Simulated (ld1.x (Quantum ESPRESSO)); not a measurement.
**Logarithmic derivatives: Am (Z = 95), PAW**

* Element: americium (Am)
* Generator: ld1.x (Quantum ESPRESSO) 7.5
* Type: PAW
* Functional: PBE
* Relativity: scalar-relativistic
* Frozen core: [Xe] 4f14 5d10 5f7
* Valence charge: 10
* Reference configuration: 6s2 6p6 6d0 7s2 7p0
* Partial waves: 6s (bound): rcut 2.05, rcutus 2.25 bohr; 7s (bound): rcut 2.05, rcutus 2.25 bohr; 6p (bound): rcut 2.40, rcutus 3.00 bohr; 7p (bound, empty): rcut 2.40, rcutus 3.00 bohr; 6d (bound, empty): rcut 2.85, rcutus 3.90 bohr; 6d channel at 3.25 Ry: rcut 2.85, rcutus 3.90 bohr
* Local potential: all-electron potential smoothed inside 2.05 bohr (lloc = -1)
* Core correction: a·sin(br)/r model core, default radius (ld1.x builds one for every PAW set, though the input has nlcc=.false.)
* Augmentation charge: BESSEL, radius 1.80 bohr

The phase is arctan(r·u′/u) with u = r·R(r), unwrapped; energies in Ry, scanned from -6 to 5 Ry. A pole is an energy at which the radial function vanishes at the test radius. The pseudo phase is shifted by a multiple of π to meet the all-electron one at the reference energy, and phase errors are pseudo minus all-electron; the curves can meet again beyond the range given. Levels narrower than the energy grid can be missing from the lists of poles.

Q: For each channel, where are the poles, and over which energies does the pseudopotential scatter like the atom?

A:

```
channel  radius (bohr)  reference energy (Ry)  poles, all-electron      poles, pseudo  unbroken range about the reference energy with phases within 0.05 rad  phase error 1 Ry above the reference energy (rad)
      s           4.27                  -0.28           0.30, 3.60         0.30, 3.61                                                        the whole range                                             +0.000
      p           4.27                  -0.07    -1.67, 1.16, 4.82  -1.67, 1.08, 4.00                                                            -3.0 to 1.6                                             -0.014
      d           4.27                  -0.09           0.18, 2.60         0.17, 2.60                                                              below 1.0                                             -0.020
```

The ghost test of this file was not conclusive. Its overlap operator is not positive definite in a basis up to 400 Ry (lowest eigenvalue p -0.21), so the file is unfit for use: the generalised eigenproblem breaks down once the basis is large enough, and its test numbers describe a broken file.

Phases in the p channel:

```
E (Ry)  all-electron  pseudo
 -6.00         1.473   1.473
 -5.48         1.468   1.468
 -4.96         1.462   1.462
 -4.44         1.456   1.456
 -3.92         1.447   1.448
 -3.40         1.437   1.438
 -2.88         1.424   1.419
 -2.36         1.404   1.403
 -1.84         1.359   1.358
 -1.32        -1.783  -1.784
 -0.80        -1.867  -1.868
 -0.28        -2.122  -2.122
  0.24        -3.948  -3.954
  0.76        -4.596  -4.608
  1.28        -4.738  -4.762
  1.80        -4.840  -4.922
  2.32        -5.031  -6.161
  2.84        -6.606  -7.644
  3.36        -7.620  -7.785
  3.88        -7.760  -7.844
  4.40        -7.821  -7.886
  4.92        -7.861  -7.927
```

Cost: the run behind this took 7 s of wall time on one thread (processor not recorded).
